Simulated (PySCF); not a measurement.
## How methods differ on the ionisation energy of Th⁶³⁺

Th⁶³⁺ [Ar] 3d9 (2D) → Th⁶⁴⁺ [Ar] 3d8 (3F), as a difference of total energies. Computed with PySCF 2.14 in an uncontracted even-tempered set (17 s from 18 bohr⁻², ratio 2.5; 13 p from 23 bohr⁻², ratio 2.5; 7 d from 23 bohr⁻², ratio 2.5; 4 f from 95 bohr⁻², ratio 2.7; 3 g from 140 bohr⁻², ratio 2.7), with scalar relativity by spin-free X2C-1e. Correlated levels: outer shells: [Ne] frozen; virtual orbitals above 40 to 60 times the deepest correlated orbital energy dropped. The calculations carry no spin-orbit coupling.

```csv
method,ionisation energy (eV)
UHF,7202.4
LDA,7201.3
PBE,7199.9
PBE0,7201.2
r2SCAN,7199.7
BHandHLYP,7202.0
r2SCANh,7200.2
MP2 (outer shells),7204.2
SCS-MP2 (outer shells),7203.9
```

Spin-orbit coupling is strong in these open shells (close to jj coupling). The scalar numbers leave it out and a first-order estimate fails, so it can dominate the gap to the real levels.

Breit and QED terms and the two-electron picture change are absent.

For comparison: 7130 ± 19 eV (theoretical estimate listed by NIST; NIST Atomic Spectra Database, ionization energies).
